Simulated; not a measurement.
Reaction (substitution at a C–Zn bond): `B[CH]([SiH3])[ZnH]` + `[SiH3]S` → `BC([SiH3])S[SiH3]` + `[ZnH2]`

Program: an electronic-structure code. Geometries: PBE0-D4/def2-TZVP. ΔE: electronic, gas phase. CCSD(T)/CBS is the MP2 limit (def2-TZVPP, def2-QZVPP) plus CCSD(T) − MP2 in def2-TZVPP, frozen cores. DFT in def2-TZVPP. Scalar relativity is left out up to krypton. One conformer a species, not always the lowest.

**Question.** Is it downhill or uphill in electronic energy at CCSD(T)/CBS, and by how much? (Best estimate.)

**Answer.** Computed: Uphill: ΔE = +96.7 kJ/mol.

**Question.** What do these levels give: PBE0-D4, ωB97M-V, CCSD/def2-TZVPP, HF/def2-QZVPP, MP2/def2-QZVPP, MP2/CBS(def2)? (Estimate.)

**Answer.** The program gave: PBE0-D4 89.0, ωB97M-V 89.7, CCSD/def2-TZVPP 99.8, HF/def2-QZVPP 97.8, MP2/def2-QZVPP 99.8, MP2/CBS(def2) 98.7 kJ/mol.

Largest T1 diagnostic among the species: 0.016.

From PBE to PBE0 (25 % exact exchange), in def2-TZVPP and without D4, ΔE moves by +3.6 kJ/mol. The D4 term adds −11.9 kJ/mol with B3LYP and −6.7 kJ/mol with PBE0; it sums over pairs of atoms, weighted by their polarisabilities, and B3LYP, whose exchange is more repulsive, gets the larger term.

B3LYP here is the variant with VWN-RPA as its local correlation; programs differ in this.

Wall times of runs on species here (3 to 14 atoms): PBE0-D4/def2-TZVPP single point (4 runs), 0.75 to 6.5 s each; CCSD(T)/def2-TZVPP single point (2 runs), 8 s to 17 min each. They ran on 2 to 4 threads of Arm Neoverse V1 or Arm Neoverse V2 (where recorded). Some hosts were shared, so the times are rough. The program was a development build.
